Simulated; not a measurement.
Ionisation ladder of nobelium, from No XLV to No LXVI. Each ion is in the ground configuration listed by NIST, and IE = E(next ion) - E(this ion). Method: non-relativistic Kohn-Sham, PBE, spin-polarised, spherical densities, point nucleus; open shells are filled with parallel spins first (spin-orbit coupling, left out, can overturn this in heavy ions); relativity is left out, which matters for an element this heavy; computed with a radial shooting solver on a logarithmic mesh with Libxc functionals.

species     configuration  E (hartree)  IE, Delta-SCF (eV)  -e(HOMO) (eV)     HOMO  <r> HOMO (bohr)  IE, NIST (eV)    kind  error (eV)
No XLV     [Kr] 4d10 4f12  -31715.6032              2274.9         2235.5  4f down            0.274           2110  theory      +164.9
No XLVI    [Kr] 4d10 4f11  -31632.0029              2354.2         2314.4  4f down            0.272           2200  theory      +154.2
No XLVII   [Kr] 4d10 4f10  -31545.4883              2434.4         2394.1  4f down            0.270           2290  theory      +144.4
No XLVIII   [Kr] 4d10 4f9  -31456.0275              2515.4         2474.7  4f down            0.268           2380  theory      +135.4
No XLIX     [Kr] 4d10 4f8  -31363.5897              2597.2         2556.1  4f down            0.266           2470  theory      +127.2
No L        [Kr] 4d10 4f7  -31268.1451              2700.2         2658.1    4f up            0.263           2570  theory      +130.2
No LI       [Kr] 4d10 4f6  -31168.9151              2785.0         2742.4    4f up            0.261           2680  theory      +105.0
No LII      [Kr] 4d10 4f5  -31066.5696              2870.6         2827.6    4f up            0.259           2760  theory      +110.6
No LIII     [Kr] 4d10 4f4  -30961.0769              2957.1         2913.7    4f up            0.258           2860  theory       +97.1
No LIV      [Kr] 4d10 4f3  -30852.4057              3044.4         3000.6    4f up            0.256           2950  theory       +94.4
No LV       [Kr] 4d10 4f2  -30740.5258              3132.5         3088.3    4f up            0.254           3050  theory       +82.5
No LVI      [Kr] 4d10 4f1  -30625.4077              3221.4         3176.8    4f up            0.252           3140  theory       +81.4
No LVII         [Kr] 4d10  -30507.0236              3639.1         3598.8       4d            0.278           3627  theory       +12.1
No LVIII         [Kr] 4d9  -30373.2890              3719.9         3679.5  4d down            0.277           3705  theory       +14.9
No LIX           [Kr] 4d8  -30236.5850              3801.0         3760.4  4d down            0.276           3790  theory       +11.0
No LX            [Kr] 4d7  -30096.9005              3882.3         3841.6  4d down            0.275           3878  theory        +4.3
No LXI           [Kr] 4d6  -29954.2272              3963.8         3923.1  4d down            0.273           3962  theory        +1.8
No LXII          [Kr] 4d5  -29808.5599              4066.7         4024.9    4d up            0.272           4045  theory       +21.7
No LXIII         [Kr] 4d4  -29659.1103              4150.5         4108.6    4d up            0.271           4234  theory       -83.5
No LXIV          [Kr] 4d3  -29506.5804              4234.7         4192.6    4d up            0.269           4320  theory       -85.3
No LXV           [Kr] 4d2  -29350.9597              4319.0         4276.8    4d up            0.268           4413  theory       -94.0
No LXVI          [Kr] 4d1  -29192.2403              4403.4         4361.2    4d up            0.267           4500  theory       -96.6

Reference values: NIST Atomic Spectra Database (exp. = measured, semi-emp. = semi-empirical, theory = theoretical value adopted there). The ionisation energy per charge of the ion left behind rises most, in proportion, at No LVII ([Kr] 4d10), from 57.525 to 63.844 eV. Relativity is left out here, which matters for elements this heavy. Open shells are spherical and high-spin; term and fine-structure splittings are not resolved.

Run times: 23 timed runs behind this took 0.12 to 0.16 s of wall time each (median 0.14 s), on one thread (processor not recorded).
